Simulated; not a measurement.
Results at the PBE0-D4/def2-TZVP geometry: zero-point energy (PBE0-D4/def2-TZVP) 161.6 kJ/mol; LUMO energy (B3LYP/def2-TZVPP) -0.72 eV; ideal-gas entropy at 298 K and 1 bar (rigid rotor, harmonic PBE0-D4/def2-TZVP) 363 J/(mol·K).

Each molecule was computed in one conformer, which needn't be the lowest.

(1) Which molecule gave them?
A. `C[CH2][Al]([NH2])[OH]`
B. `C[S][AlH2]`
C. `C[CH](C)[AlH][NH2]`
D. `FC(F)(F)C[O][AlH2]`

Results:

(1) D. The others give `C[CH2][Al]([NH2])[OH]`: 273.1, -0.20, 371; `C[CH](C)[AlH][NH2]`: 329.0, -0.47, 368; `C[S][AlH2]`: 138.1, -1.47, 310.

B3LYP here is the variant with VWN-RPA as its local correlation; programs differ in this.

Wall-clock times of runs on species here: PBE0-D4/def2-TZVP vibrational analysis (4 runs), 95 s to 4.2 min each. They ran on 2 to 4 threads of various AMD EPYC and Arm Neoverse processors, plus one NVIDIA H100 GPU for one of the runs. Shared hosts and GPUs; development build.
